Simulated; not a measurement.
System: C3H4N2, charge 0, singlet. C3H4N2 (SMILES c1c[nH]cn1).
B3LYP-D3(BJ)/def2-TZVP minimum from the program:
```xyz
9

C     -0.8874    -0.7628     0.0372
C     -0.9742     0.5741    -0.2380
N      0.3184     1.0414    -0.1651
C      1.1165    -0.0185     0.1464
N      0.4190    -1.1204     0.2750
H     -1.6856    -1.4848     0.0778
H     -1.8048     1.2162    -0.4712
H      0.6159     1.9898    -0.3144
H      2.1839     0.0749     0.2645
```

Total energies in hartree. UHF or UKS for unpaired electrons; spin-orbit terms are left out. Cores are frozen in correlated methods. No relativity. For partners of very few electrons the exact lower level stands in for a higher one.

```tsv
species	HF/cc-pVTZ	CCSD(T)/cc-pVTZ	HF/cc-pVQZ	CCSD(T)/cc-pVQZ	CCSD(T)/cc-pVDZ	CCSDT(Q)/cc-pVDZ
1: C3H4N2 (SMILES c1c[nH]cn1)	-224.89473	-225.83206	-224.91030	-225.89935	-225.60991	-225.61266
2: C (triplet)	-37.69157	-37.78076	-37.69331	-37.78654	-37.76038	-37.76071
3: N (quartet)	-54.40069	-54.51471	-54.40372	-54.52482	-54.47850	-54.47866
4: H (doublet)	-0.49981	-0.49981	-0.49995	-0.49995	-0.49928	-0.49928
```

### Question
Work out the enthalpy of formation at 298 K (by atomisation, with harmonic B3LYP-D3(BJ) thermal terms and the atoms' measured values of the G2/97 table; no spin-orbit terms) in kcal/mol: take Hartree-Fock from cc-pVQZ, extrapolate the CCSD(T) correlation energy as X^-3 (X = 3, 4), and add CCSDT(Q) - CCSD(T) in cc-pVDZ. The further terms named in the bracket sum to +1.56514 hartree. 1 hartree = 627.51 kcal/mol.

### Answer

Species 1: correlation (64·(-0.98905) - 27·(-0.93733))/37 = -1.02679; step -0.00275; E1 = -224.91030 + (-1.02679) + (-0.00275) = -225.93984
Species 2: correlation (64·(-0.09323) - 27·(-0.08919))/37 = -0.09618; step -0.00033; E2 = -37.69331 + (-0.09618) + (-0.00033) = -37.78982
Species 3: correlation (64·(-0.12110) - 27·(-0.11402))/37 = -0.12627; step -0.00016; E3 = -54.40372 + (-0.12627) + (-0.00016) = -54.53015
Species 4: correlation (64·(0.00000) - 27·(0.00000))/37 = 0.00000; step +0.00000; E4 = -0.49995 + (0.00000) + (+0.00000) = -0.49995
+1·E1 -3·E2 -2·E3 -4·E4 +1.56514 = 0.05486 hartree = 34.4 kcal/mol. Measured: 31.8 kcal/mol, 132.9 kJ/mol (CRC Handbook, as tabulated in the package chemicals); atomic spin-orbit terms, which the calculations lack, would raise the computed values. The composite differs from it by +2.7 kcal/mol; core, relativistic and spin-orbit terms are not in it. Core-valence correlation, the largest of these for a molecule like imidazole, strengthens the binding and would lower the computed value. The measured value was not checked at its source.
